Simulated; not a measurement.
Program: an electronic-structure code. Geometries: PBE0-D4/def2-TZVP. ΔE: electronic, gas phase. CBS: MP2 limit from def2 TZ/QZ plus the TZ coupled-cluster correction, frozen cores. Functionals use def2-TZVPP. B3LYP here is the variant with VWN-RPA as its local correlation; programs differ in this. Elements past krypton have def2 core potentials. For Sn outer-core shells are correlated without core-valence functions, which leaves a few kJ/mol of doubt a bond.

Consider the redistribution: `[SiH3][SnH]([Cl])[Cl]` + `CBC` → `[Cl][SnH2][Cl]` + `CB(C)[SiH3]`.

```
                species  B3LYP-D4 energy (Eh)
`[SiH3][SnH]([Cl])[Cl]`           -1426.86553
                  `CBC`            -105.33327
       `[Cl][SnH2][Cl]`           -1136.11912
          `CB(C)[SiH3]`            -396.05748
```

Work out ΔE.

ΔE = (-1136.11912) + (-396.05748) − (-1426.86553) − (-105.33327) = 0.02220 Eh = +0.60 eV. CCSD(T)/CBS gives +0.60 eV.

Largest T1 diagnostic among the species: 0.012.

At CCSD(T), def2-SVP lies −0.11 eV from the extrapolated value and def2-TZVPP −0.06 eV. Leaving LDA and LC-ωPBE aside and taking each functional with its dispersion term where it has one, the values, not all of them listed here, spread over 0.18 eV, from B97M-V to BHLYP-D4. LDA lies −0.06 eV from PBE without D4.

Wall times of runs on species here (5 to 13 atoms): LC-wPBE/def2-TZVPP single point, 2.5 s on 4 threads; PBE0-D4/def2-TZVP vibrational analysis (4 runs), 22 s to 1.8 min each on 2 to 4 threads. The processor was Arm Neoverse V2 (where recorded). Some hosts were shared, so the times are rough. The program was a development build.
